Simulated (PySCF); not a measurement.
PySCF input for C2H8FNSi2, SMILES F[SiH2][Si@@H](N)C=C, PBE/def2-TZVP. Geometry optimised at B3LYP-D3(BJ)/def2-SVP. The structure was generated by enumeration; whether it is a known compound was not checked. One conformer was computed; it need not be the lowest.

```python
import numpy as np
from pyscf import gto, scf, dft, lo
from pyscf.data import radii
from pyscf.prop.polarizability import rks as pol

mol = gto.M(
    atom='''
    C    -2.52597765   -0.85309901    0.07951874
    C    -1.61394312   -0.45868994    0.97946345
    Si   -0.26178094    0.76860253    0.56997497
    N    -0.74831859    1.66008512   -0.84138304
    Si    1.74825176   -0.32470412    0.03562789
    F     1.48040053   -1.38589082   -1.18337020
    H    -2.51956399   -0.45836478   -0.94245423
    H    -3.30954095   -1.58028574    0.32097301
    H    -1.65302421   -0.88551711    1.99063826
    H     0.01498914    1.57724855    1.80744108
    H    -1.61796346    2.18663656   -0.82312833
    H    -0.05647707    2.13185174   -1.41522501
    H     2.80231647    0.62728217   -0.43092840
    H     2.28282246   -1.09027361    1.20036329
    ''',
    basis='def2-TZVP',
    charge=0,
    spin=0,
    max_memory=1600,
    verbose=4,
)
mf = dft.RKS(mol, xc='pbe').density_fit(auxbasis='def2-universal-jkfit')
mf.grids.level = 3
mf.conv_tol = 1e-10
mf.max_cycle = 100
mf.kernel()
mf.analyze()

# [left out here: the lines that compute and print the populations, bond orders and multipoles]
```

Log of the run:

```
PySCF version 2.14.0

[INPUT] verbose = 4
[INPUT] num. atoms = 14
[INPUT] num. electrons = 64
[INPUT] charge = 0
[INPUT] spin (= nelec alpha-beta = 2S) = 0
[INPUT] symmetry False subgroup None
[INPUT] Mole.unit = angstrom
[INPUT] Symbol           X                Y                Z      unit          X                Y                Z       unit  Magmom
[INPUT]  1 C     -2.525977650000  -0.853099010000   0.079518740000 AA   -4.773405955272  -1.612123486038   0.150268640370 Bohr   0.0
[INPUT]  2 C     -1.613943120000  -0.458689940000   0.979463450000 AA   -3.049910477426  -0.866798362693   1.850917669522 Bohr   0.0
[INPUT]  3 Si    -0.261780940000   0.768602530000   0.569974970000 AA   -0.494694281231   1.452448280348   1.077096591157 Bohr   0.0
[INPUT]  4 N     -0.748318590000   1.660085120000  -0.841383040000 AA   -1.414117189021   3.137106220266  -1.589983511454 Bohr   0.0
[INPUT]  5 Si     1.748251760000  -0.324704120000   0.035627890000 AA    3.303717023189  -0.613601858318   0.067326954496 Bohr   0.0
[INPUT]  6 F      1.480400530000  -1.385890820000  -1.183370200000 AA    2.797551556361  -2.618954088349  -2.236245581972 Bohr   0.0
[INPUT]  7 H     -2.519563990000  -0.458364780000  -0.942454230000 AA   -4.761285894416  -0.866183899347  -1.780980379638 Bohr   0.0
[INPUT]  8 H     -3.309540950000  -1.580285740000   0.320973010000 AA   -6.254125993533  -2.986307247156   0.606551082277 Bohr   0.0
[INPUT]  9 H     -1.653024210000  -0.885517110000   1.990638260000 AA   -3.123763034176  -1.673384816516   3.761761124481 Bohr   0.0
[INPUT] 10 H      0.014989140000   1.577248550000   1.807441080000 AA    0.028325369443   2.980567789867   3.415568627488 Bohr   0.0
[INPUT] 11 H     -1.617963460000   2.186636560000  -0.823128330000 AA   -3.057507818954   4.132144232361  -1.555487109071 Bohr   0.0
[INPUT] 12 H     -0.056477070000   2.131851740000  -1.415225010000 AA   -0.106726194618   4.028615926777  -2.674387673535 Bohr   0.0
[...]
 ** Mulliken pop  **
pop of  0 C 1s            1.99985
pop of  0 C 2s            1.03494
pop of  0 C 3s            0.00352
pop of  0 C 4s            0.00060
pop of  0 C 5s            0.00006
pop of  0 C 2px           1.04561
pop of  0 C 2py           1.02490
pop of  0 C 2pz           1.09257
pop of  0 C 3px           0.00405
pop of  0 C 3py           0.00297
pop of  0 C 3pz           0.00438
pop of  0 C 4px           0.00103
pop of  0 C 4py           0.00079
pop of  0 C 4pz           0.00073
pop of  0 C 3dxy          0.00146
pop of  0 C 3dyz          0.00102
pop of  0 C 3dz^2         0.00077
pop of  0 C 3dxz          0.00134
pop of  0 C 3dx2-y2       0.00043
pop of  0 C 4dxy          0.00023
pop of  0 C 4dyz          0.00008
pop of  0 C 4dz^2         0.00036
pop of  0 C 4dxz          0.00009
pop of  0 C 4dx2-y2       0.00003
pop of  0 C 4f-3          0.00037
pop of  0 C 4f-2          0.00029
pop of  0 C 4f-1          0.00041
pop of  0 C 4f+0          0.00037
pop of  0 C 4f+1          0.00033
pop of  0 C 4f+2          0.00020
pop of  0 C 4f+3          0.00022
pop of  1 C 1s            1.99985
pop of  1 C 2s            1.06752
pop of  1 C 3s            0.00308
pop of  1 C 4s            0.00145
pop of  1 C 5s            0.00017
pop of  1 C 2px           1.08538
pop of  1 C 2py           1.07693
pop of  1 C 2pz           1.09313
pop of  1 C 3px           0.00379
pop of  1 C 3py           0.00288
pop of  1 C 3pz           0.00295
pop of  1 C 4px           0.00097
pop of  1 C 4py           0.00072
pop of  1 C 4pz           0.00063
pop of  1 C 3dxy          0.00167
pop of  1 C 3dyz          0.00075
pop of  1 C 3dz^2         0.00107
pop of  1 C 3dxz          0.00107
pop of  1 C 3dx2-y2       0.00036
pop of  1 C 4dxy          0.00027
pop of  1 C 4dyz          0.00022
pop of  1 C 4dz^2         0.00044
pop of  1 C 4dxz          0.00022
pop of  1 C 4dx2-y2       0.00040
pop of  1 C 4f-3          0.00047
pop of  1 C 4f-2          0.00040
pop of  1 C 4f-1          0.00049
pop of  1 C 4f+0          0.00032
pop of  1 C 4f+1          0.00036
pop of  1 C 4f+2          0.00024
pop of  1 C 4f+3          0.00028
pop of  2 Si 1s           1.99998
pop of  2 Si 2s           1.99957
pop of  2 Si 3s           1.04203
pop of  2 Si 4s           0.00284
pop of  2 Si 5s           0.00034
pop of  2 Si 2px          1.99979
pop of  2 Si 2py          1.99979
pop of  2 Si 2pz          1.99979
pop of  2 Si 3px          0.81409
pop of  2 Si 3py          0.75979
pop of  2 Si 3pz          0.71316
pop of  2 Si 4px          0.00637
pop of  2 Si 4py          0.00802
pop of  2 Si 4pz          0.00714
pop of  2 Si 5px          0.00085
pop of  2 Si 5py          0.00083
pop of  2 Si 5pz          0.00100
pop of  2 Si 6px          0.00008
pop of  2 Si 6py          0.00012
pop of  2 Si 6pz          0.00014
pop of  2 Si 3dxy         0.00705
pop of  2 Si 3dyz         0.00836
pop of  2 Si 3dz^2        0.01371
pop of  2 Si 3dxz         0.00489
pop of  2 Si 3dx2-y2      0.00918
pop of  2 Si 4dxy         0.00159
pop of  2 Si 4dyz         0.00265
pop of  2 Si 4dz^2        0.00150
pop of  2 Si 4dxz         0.00141
pop of  2 Si 4dx2-y2      0.00096
pop of  2 Si 4f-3         0.00057
pop of  2 Si 4f-2         0.00050
pop of  2 Si 4f-1         0.00129
pop of  2 Si 4f+0         0.00047
pop of  2 Si 4f+1         0.00030
pop of  2 Si 4f+2         0.00028
pop of  2 Si 4f+3         0.00033
pop of  3 N 1s            1.99989
pop of  3 N 2s            1.33749
pop of  3 N 3s            0.00245
pop of  3 N 4s            0.00156
pop of  3 N 5s            0.00010
pop of  3 N 2px           1.27372
pop of  3 N 2py           1.56127
pop of  3 N 2pz           1.49150
pop of  3 N 3px           0.00288
pop of  3 N 3py           0.01463
pop of  3 N 3pz           0.01225
pop of  3 N 4px           0.00063
pop of  3 N 4py           0.00075
pop of  3 N 4pz           0.00123
pop of  3 N 3dxy          0.00161
pop of  3 N 3dyz          0.00228
pop of  3 N 3dz^2         0.00096
pop of  3 N 3dxz          0.00076
pop of  3 N 3dx2-y2       0.00047
pop of  3 N 4dxy          0.00010
pop of  3 N 4dyz          0.00027
pop of  3 N 4dz^2         0.00017
pop of  3 N 4dxz          0.00020
pop of  3 N 4dx2-y2       0.00011
pop of  3 N 4f-3          0.00045
pop of  3 N 4f-2          0.00047
pop of  3 N 4f-1          0.00039
pop of  3 N 4f+0          0.00016
pop of  3 N 4f+1          0.00024
pop of  3 N 4f+2          0.00020
pop of  3 N 4f+3          0.00006
pop of  4 Si 1s           1.99998
pop of  4 Si 2s           1.99957
pop of  4 Si 3s           1.09192
pop of  4 Si 4s           0.00526
pop of  4 Si 5s           0.00038
pop of  4 Si 2px          1.99980
pop of  4 Si 2py          1.99979
pop of  4 Si 2pz          1.99978
pop of  4 Si 3px          0.88582
pop of  4 Si 3py          0.67915
pop of  4 Si 3pz          0.60634
pop of  4 Si 4px          0.00967
pop of  4 Si 4py          0.01102
pop of  4 Si 4pz          0.01160
pop of  4 Si 5px          0.00033
pop of  4 Si 5py          0.00098
pop of  4 Si 5pz          0.00113
pop of  4 Si 6px          0.00006
pop of  4 Si 6py          0.00010
pop of  4 Si 6pz          0.00012
pop of  4 Si 3dxy         0.01287
pop of  4 Si 3dyz         0.00626
pop of  4 Si 3dz^2        0.01391
pop of  4 Si 3dxz         0.00930
pop of  4 Si 3dx2-y2      0.00494
pop of  4 Si 4dxy         0.00229
pop of  4 Si 4dyz         0.00357
pop of  4 Si 4dz^2        0.00141
pop of  4 Si 4dxz         0.00176
pop of  4 Si 4dx2-y2      0.00114
pop of  4 Si 4f-3         0.00068
pop of  4 Si 4f-2         0.00092
pop of  4 Si 4f-1         0.00085
pop of  4 Si 4f+0         0.00029
pop of  4 Si 4f+1         0.00042
pop of  4 Si 4f+2         0.00036
pop of  4 Si 4f+3         0.00037
pop of  5 F 1s            1.99995
pop of  5 F 2s            1.85117
pop of  5 F 3s            0.00150
pop of  5 F 4s            0.00045
pop of  5 F 5s            0.00004
pop of  5 F 2px           1.92456
pop of  5 F 2py           1.85699
pop of  5 F 2pz           1.83498
pop of  5 F 3px           0.00362
pop of  5 F 3py           0.00197
pop of  5 F 3pz           0.00155
pop of  5 F 4px           0.00014
pop of  5 F 4py           0.00037
pop of  5 F 4pz           0.00049
pop of  5 F 3dxy          0.00080
pop of  5 F 3dyz          0.00293
pop of  5 F 3dz^2         0.00168
pop of  5 F 3dxz          0.00106
pop of  5 F 3dx2-y2       0.00098
pop of  5 F 4dxy          0.00013
pop of  5 F 4dyz          0.00055
pop of  5 F 4dz^2         0.00028
pop of  5 F 4dxz          0.00018
pop of  5 F 4dx2-y2       0.00018
pop of  5 F 4f-3          0.00001
pop of  5 F 4f-2          0.00004
pop of  5 F 4f-1          0.00009
pop of  5 F 4f+0          0.00003
pop of  5 F 4f+1          0.00002
pop of  5 F 4f+2          0.00006
pop of  5 F 4f+3          0.00001
pop of  6 H 1s            0.86703
pop of  6 H 2s            0.00565
pop of  6 H 3s            0.00288
pop of  6 H 2px           0.00016
pop of  6 H 2py           0.00025
pop of  6 H 2pz           0.00067
pop of  7 H 1s            0.86877
pop of  7 H 2s            0.00485
pop of  7 H 3s            0.00267
pop of  7 H 2px           0.00044
pop of  7 H 2py           0.00042
pop of  7 H 2pz           0.00010
pop of  8 H 1s            0.86619
pop of  8 H 2s            0.00448
pop of  8 H 3s            0.00256
pop of  8 H 2px           0.00010
pop of  8 H 2py           0.00022
pop of  8 H 2pz           0.00055
pop of  9 H 1s            1.11028
pop of  9 H 2s            0.00355
pop of  9 H 3s            0.00215
pop of  9 H 2px           0.00010
pop of  9 H 2py           0.00143
pop of  9 H 2pz           0.00232
pop of  10 H 1s           0.75344
pop of  10 H 2s           0.00512
pop of  10 H 3s           0.00400
pop of  10 H 2px          0.00057
pop of  10 H 2py          0.00099
pop of  10 H 2pz          0.00083
pop of  11 H 1s           0.75048
pop of  11 H 2s           0.00498
pop of  11 H 3s           0.00397
pop of  11 H 2px          0.00043
pop of  11 H 2py          0.00097
pop of  11 H 2pz          0.00103
pop of  12 H 1s           1.08498
pop of  12 H 2s           0.00344
pop of  12 H 3s           0.00095
pop of  12 H 2px          0.00186
pop of  12 H 2py          0.00132
pop of  12 H 2pz          0.00069
pop of  13 H 1s           1.08024
pop of  13 H 2s           0.00364
pop of  13 H 3s           0.00090
pop of  13 H 2px          0.00049
pop of  13 H 2py          0.00140
pop of  13 H 2pz          0.00202
 [note: PySCF takes these on meta-Lowdin orbitals]
 ** Mulliken atomic charges  **
charge of    0C =     -0.22400
charge of    1C =     -0.34847
charge of    2Si =      0.58928
charge of    3N =     -0.70924
charge of    4Si =      0.63584
charge of    5F =     -0.48683
charge of    6H =      0.12336
charge of    7H =      0.12276
charge of    8H =      0.12589
charge of    9H =     -0.11982
charge of   10H =      0.23506
charge of   11H =      0.23813
charge of   12H =     -0.09326
charge of   13H =     -0.08868
Dipole moment(X, Y, Z, Debye): -0.93886,  1.71120,  0.42597
Mulliken charges [-0.2349 -0.2037  0.2986 -0.598   0.3564 -0.2996  0.133   0.1183  0.1106
 -0.0604  0.2295  0.2313 -0.0432 -0.038 ] spin [0. 0. 0. 0. 0. 0. 0. 0. 0. 0. 0. 0. 0. 0.]
lowdin charges [-0.2053 -0.3045  0.0752 -0.2506  0.1007 -0.0179  0.1258  0.1213  0.1407
 -0.0271  0.1587  0.1582 -0.0388 -0.0363] spin [0. 0. 0. 0. 0. 0. 0. 0. 0. 0. 0. 0. 0. 0.]
meta_lowdin charges [-0.224  -0.3485  0.5893 -0.7092  0.6358 -0.4868  0.1234  0.1228  0.1259
 -0.1198  0.2351  0.2381 -0.0933 -0.0887] spin [0. 0. 0. 0. 0. 0. 0. 0. 0. 0. 0. 0. 0. 0.]
IAO charges [-0.2811 -0.4271  0.7171 -0.831   0.7462 -0.524   0.1525  0.1515  0.1554
 -0.1503  0.2671  0.2711 -0.126  -0.1215] spin [0. 0. 0. 0. 0. 0. 0. 0. 0. 0. 0. 0. 0. 0.]
bond order C1-C2: Mayer 1.928, Wiberg (Lowdin) 2.200
bond order C1-Si3: Mayer 0.072, Wiberg (Lowdin) 0.275
bond order C2-Si3: Mayer 0.997, Wiberg (Lowdin) 1.122
bond order Si3-N4: Mayer 1.158, Wiberg (Lowdin) 1.518
bond order Si3-Si5: Mayer 0.919, Wiberg (Lowdin) 1.040
bond order Si5-F6: Mayer 1.095, Wiberg (Lowdin) 1.716
bond order C1-H7: Mayer 0.937, Wiberg (Lowdin) 0.884
bond order C2-H7: Mayer 0.008, Wiberg (Lowdin) 0.113
bond order C1-H8: Mayer 0.940, Wiberg (Lowdin) 0.891
bond order C2-H8: Mayer 0.011, Wiberg (Lowdin) 0.116
bond order C1-H9: Mayer 0.006, Wiberg (Lowdin) 0.116
bond order C2-H9: Mayer 0.922, Wiberg (Lowdin) 0.838
bond order Si3-H10: Mayer 0.877, Wiberg (Lowdin) 0.878
bond order N4-H11: Mayer 0.912, Wiberg (Lowdin) 0.949
bond order N4-H12: Mayer 0.919, Wiberg (Lowdin) 0.955
bond order Si5-H13: Mayer 0.909, Wiberg (Lowdin) 0.941
bond order Si5-H14: Mayer 0.917, Wiberg (Lowdin) 0.943
dipole / D [-0.9389  1.7112  0.426 ] traceless quadrupole (Buckingham) / D A [[ 1.5145  2.1195  1.9251]
 [ 2.1195  0.936  -7.7347]
 [ 1.9251 -7.7347 -2.4505]]
ESP charges [-0.3659 -0.104   0.342  -0.9194  0.3449 -0.2285  0.1791  0.158   0.1048
 -0.1164  0.3805  0.3725 -0.067  -0.0806]
Isotropic polarizability 89.1418952481
Polarizability anisotropy 28.5320118371
 [note: both in bohr^3. This anisotropy is taken from the diagonal elements only, so it depends on the axes; it leaves out xy = 6.32, xz = 3.68 and yz = -2.06, and the rotation-invariant anisotropy is larger]
```

Self-consistency was reached.

Cost: around 2.4 core-minutes (rough).
